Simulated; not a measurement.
The xenon ion Xe4+, 50 electrons, occupied as [Kr] 4d10 5s2 5p2.

All-electron calculation, Dirac Kohn-Sham, BLYP, spin-unpolarised, spherical densities, finite nucleus; open shells are shared between the two j in proportion to 2j + 1; Fermi nuclear charge, rms radius 4.7859 fm. Program: a radial shooting solver on a logarithmic mesh with Libxc functionals.

Energy parts (eV):
part                       energy
total                 -202635.659
kinetic                215280.750
electron-nucleus      -490357.910
Hartree                 77514.195
exchange-correlation    -5072.693

Orbitals (lengths in bohr, moments of r in powers of bohr; r(max) is where P^2 peaks; r(90%) holds 90 % of the orbital's charge):
| orbital | occ. | eigenvalue (eV) | r(max) | r(90%) | <r^4> |
|---|---|---|---|---|---|
| 1s1/2 | 2 | -34397.20 | 0.01715 | 0.0480 | 2.434e-06 |
| 2s1/2 | 2 | -5391.557 | 0.09710 | 0.177 | 0.0004111 |
| 2p1/2 | 2 | -5068.955 | 0.07437 | 0.158 | 0.0002616 |
| 2p3/2 | 4 | -4744.156 | 0.07926 | 0.166 | 0.0003163 |
| 3s1/2 | 2 | -1140.119 | 0.2791 | 0.450 | 0.01749 |
| 3p1/2 | 2 | -1005.951 | 0.2656 | 0.445 | 0.01659 |
| 3p3/2 | 4 | -944.2670 | 0.2764 | 0.462 | 0.01919 |
| 3d3/2 | 4 | -707.9671 | 0.2241 | 0.438 | 0.01542 |
| 3d5/2 | 6 | -694.9268 | 0.2271 | 0.443 | 0.01614 |
| 4s1/2 | 2 | -243.8075 | 0.6610 | 1.03 | 0.4917 |
| 4p1/2 | 2 | -196.2605 | 0.6765 | 1.09 | 0.6030 |
| 4p3/2 | 4 | -183.8893 | 0.7007 | 1.13 | 0.6974 |
| 4d3/2 | 4 | -106.8459 | 0.7421 | 1.31 | 1.258 |
| 4d5/2 | 6 | -104.8322 | 0.7504 | 1.32 | 1.319 |
| 5s1/2 | 2 | -61.6475 | 1.562 | 2.44 | 15.34 |
| 5p1/2 | 0.666667 | -49.0349 | 1.716 | 2.73 | 23.94 |
| 5p3/2 | 1.33333 | -47.1541 | 1.776 | 2.82 | 27.18 |
| 4f5/2 | 0 | -26.7212 | 1.045 | 2.81 | 25.61 |
| 4f7/2 | 0 | -26.6180 | 1.055 | 2.82 | 26.17 |
| 6s1/2 | 0 | -25.9789 | 3.386 | 4.86 | 247.9 |

The highest occupied level is 5p3/2 at -47.154 eV. For comparison, the ionisation energy in NIST's Atomic Spectra Database is 54.1 eV (semi-empirical). In exact Kohn-Sham theory the highest level is minus the ionisation energy, but local and semilocal functionals leave it too shallow, through self-interaction and a potential that decays too fast; potentials with the right tail come closer. The density falls to 0.001 e/bohr^3 at r = 3.44 bohr. The electron density at the nucleus is 2.717e+05 e/bohr^3. Summed over all electrons, <r^2> = 30.85 bohr^2, which gives a Langevin (diamagnetic) susceptibility term of -24.4 x 10^-6 cm^3/mol.

Beside tabulated values, note that spin-unpolarised runs miss the spin-polarisation part of the exchange energy of open shells.

The run behind this took 0.18 s (wall time) on one thread (processor not recorded).
